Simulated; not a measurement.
Gas-phase electronic energies from the program, PBE0-D4/def2-TZVP geometries. CBS: MP2 limit from def2 TZ/QZ plus the TZ coupled-cluster correction, frozen cores. DFT in def2-TZVPP. B3LYP here is the variant with VWN-RPA as its local correlation; programs differ in this. One conformer a species, not always the lowest. Close contacts that the SMILES don't draw, and that count in the energies: H···Al 1.95 Å in `BN([SiH3])[CH2][AlH2]`.

Reaction (ligand exchange at the Al–C bond): `BN([SiH3])[CH2][AlH2]` + `C[SiH](O)F` → `C[SiH](F)[O][AlH2]` + `BN(C)[SiH3]`

| level | ΔE (eV) |
| --- | --- |
| ωB97X-V | -1.62 |
| ωB97M-V | -1.59 |
| B2PLYP | -1.71 |
| B3LYP | -1.72 |
| CCSD/def2-TZVPP | -1.68 |
| CCSD(T)/def2-TZVPP | -1.63 |
| MP2/CBS(def2) | -1.65 |
| CCSD/CBS(def2) | -1.67 |

**Question.** What does CCSD(T)/CBS give? (Estimate.)

**Answer.** Computed: -1.61 eV. The listed levels differ from it by -0.01, 0.02, -0.10, -0.11, -0.07, -0.02, -0.04, -0.06 eV.

Largest T1 diagnostic among the species: 0.013.

From PBE to PBE0 (25 % exact exchange), in def2-TZVPP and without D4, ΔE moves by −0.07 eV. The D4 term adds +0.05 eV with B3LYP and +0.03 eV with PBE0; it sums over pairs of atoms, weighted by their polarisabilities, and B3LYP, whose exchange is more repulsive, gets the larger term. In def2-TZVPP, CCSD(T) changes the Hartree–Fock value by +0.35 eV (the triples alone add +0.06 eV) and MP2 changes it by +0.32 eV.

CCSD(T)/CBS has its own doubt, a few kJ/mol and more with outer-core shells, so smaller differences from it don't rank the levels.

Wall times of runs on species here (9 to 14 atoms): PBE0-D4/def2-TZVPP single point (4 runs), 2.4 to 5.5 s each on 2 to 4 threads; B97M-V/def2-TZVPP single point (2 runs), 6.5 to 18 s each on 2 threads; PBE0-D4/def2-TZVP relaxation (4 runs), 22 s to 1.8 min each on 2 to 4 threads; CCSD(T)/def2-TZVPP single point (4 runs), 54 s to 17 min each on 2 to 4 threads. They ran on Arm Neoverse V1 or Arm Neoverse V2 (where recorded). Some hosts were shared, and the program was a development build.
